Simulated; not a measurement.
The numbers below are computed, except where a source is named.
Question: Level of theory: scalar-relativistic Kohn-Sham, LB94 model potential, spin-polarised, spherical densities, finite nucleus; open shells are filled with parallel spins first (spin-orbit coupling, left out, can overturn this in heavy ions); Fermi nuclear charge, rms radius of each element as measured or else 0.836 A^(1/3) + 0.57 fm (a radial shooting solver on a logarithmic mesh with Libxc functionals). Response by self-consistent Sternheimer equations with the Hartree and adiabatic LDA kernel, the relativistic mass of each level held fixed and spin-orbit coupling left out. For heavy and open-shell atoms this level of theory can miss by tens of per cent. Estimate the static dipole polarisabilities of Fm+ ([Rn] 5f12 7s1) and Cs3+ ([Kr] 4d10 5s2 5p4) and the C6 coefficients of the three pairs.

Answer: alpha = 35.93 and 8.783 bohr^3; C6 = 294.5 (Fm+-Fm+), 117.2 (Fm+-Cs3+), 53.85 (Cs3+-Cs3+) hartree bohr^6.

Run times: of two timed runs behind this, the shorter took 2.7 s of wall time and the longer 10 s, on one thread (processor not recorded).
